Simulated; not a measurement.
All-electron atom: the zinc ion Zn2+ in [Ne] 3s2 3p4 3d10 4f2 (not the ground configuration). Calculated with a radial shooting solver on a logarithmic mesh with Libxc functionals: Dirac Kohn-Sham, PBEsol, spin-unpolarised, spherical densities, finite nucleus; open shells are shared between the two j in proportion to 2j + 1; Fermi nuclear charge, rms radius 3.9283 fm.

Unscreened Slater integrals over Kohn-Sham orbitals (cm^-1). Large and small components are both included. Empty in this configuration: 4s1/2.

F0(4f7/2,4f7/2): 40780
F2(4f7/2,4f7/2): 22275
F4(4f7/2,4f7/2): 14744
F6(4f7/2,4f7/2): 10863
F0(4f7/2,4f5/2): 40781
F2(4f7/2,4f5/2): 22275
F4(4f7/2,4f5/2): 14744
G2(4f7/2,4f5/2): 22274
G4(4f7/2,4f5/2): 14743
G6(4f7/2,4f5/2): 10862
F0(4f7/2,3d5/2): 51595
F2(4f7/2,3d5/2): 3358.6
F4(4f7/2,3d5/2): 794.94
G1(4f7/2,3d5/2): 734.94
G3(4f7/2,3d5/2): 414.36
G5(4f7/2,3d5/2): 282.06
F0(4f7/2,3d3/2): 51596
F2(4f7/2,3d3/2): 3328.5
G3(4f7/2,3d3/2): 406.80
G5(4f7/2,3d3/2): 276.91
F0(4f7/2,4s1/2): 50845
G3(4f7/2,4s1/2): 5657.4
F0(4f5/2,4f5/2): 40782
F2(4f5/2,4f5/2): 22275
F4(4f5/2,4f5/2): 14744
F0(4f5/2,3d5/2): 51598
F2(4f5/2,3d5/2): 3359.5
F4(4f5/2,3d5/2): 795.34
G1(4f5/2,3d5/2): 735.08
G3(4f5/2,3d5/2): 414.43
G5(4f5/2,3d5/2): 282.11
F0(4f5/2,3d3/2): 51599
F2(4f5/2,3d3/2): 3329.4
G1(4f5/2,3d3/2): 722.22
G3(4f5/2,3d3/2): 407.11
F0(4f5/2,4s1/2): 50847
G3(4f5/2,4s1/2): 5658.5
F0(3d5/2,3d5/2): 262000
F2(3d5/2,3d5/2): 123530
F4(3d5/2,3d5/2): 77312
F0(3d5/2,3d3/2): 262650
F2(3d5/2,3d3/2): 123820
G2(3d5/2,3d3/2): 123660
G4(3d5/2,3d3/2): 77393
F0(3d5/2,4s1/2): 131830
G2(3d5/2,4s1/2): 14272
F0(3d3/2,3d3/2): 263320
F2(3d3/2,3d3/2): 124100
F0(3d3/2,4s1/2): 131920
G2(3d3/2,4s1/2): 14143
F0(4s1/2,4s1/2): 104750

The calculation behind this took 0.11 s of wall time on one thread (processor not recorded).
